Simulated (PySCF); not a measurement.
GeEt2H2, C4H12Ge.
SMILES: `[H][Ge]([H])([CH2]C)[CH2]C`

The closed-shell ground state was solved at several levels (PySCF, density fitting, gas phase). Geometry: PBE0-D3(BJ)/def2-SVP, one conformer, isolated molecule. Relativistic effects, spin–orbit coupling among them, are left out although an element past zinc is present.

```csv
level,basis functions,HOMO (eV),LUMO (eV),gap (eV),dipole (D)
PBE/pcJ-1 (pcSseg-1 on Ge),269,-6.65,0.43,7.08,0.82
PBE/pcSseg-1 (pcSseg-2 on Ge),191,-6.61,0.28,6.89,0.85
B3LYP/pcSseg-1 (pcSseg-2 on Ge),191,-7.62,0.81,8.43,0.83
CAM-B3LYP/def2-SVPD,214,-9.17,1.20,10.37,0.83
```

Question: What might PBE0/pcSseg-1 (pcSseg-2 on Ge) (191 basis functions) give for the same quantities?

Answer: HOMO -7.83 eV, LUMO 1.07 eV, gap 8.90 eV, dipole 0.82 D.

Question: Over all these levels, which gives the widest orbital gap and which the narrowest?

Answer: CAM-B3LYP/def2-SVPD (range-separated hybrid) has the widest, 10.37 eV, and PBE/pcSseg-1 (pcSseg-2 on Ge) (GGA) the narrowest, 6.89 eV. Functional and basis both differ between the two, so the spread mixes both effects.

Question: In the pcSseg-1 (pcSseg-2 on Ge) basis, how does the gap go with the fixed share of exact exchange?

Answer: PBE (0 %) 6.89 eV; B3LYP (20 %) 8.43 eV; PBE0 (25 %) 8.90 eV. Each rise in the share widens the gap here.

Question: How far do the dipole and the HOMO energy spread over the levels?

Answer: The dipole runs from 0.82 to 0.85 D (mean 0.83 D) and the HOMO from -9.17 to -6.61 eV.

Wall times with 17 atoms in the input: B3LYP/pcSseg-1 Ge:pcSseg-2 NMR shielding, 23 s; PBE/pcSseg-1 Ge:pcSseg-2 NMR shielding, 30 s; PBE0/pcSseg-1 Ge:pcSseg-2 NMR shielding, 32 s; PBE/pcJ-1 Ge:pcSseg-1 indirect spin-spin coupling, 39 s; TDDFT CAM-B3LYP/def2-SVPD, 68 s. They ran on one thread of Arm Neoverse V2. This isn't a like-for-like benchmark. The hosts were shared with other jobs.
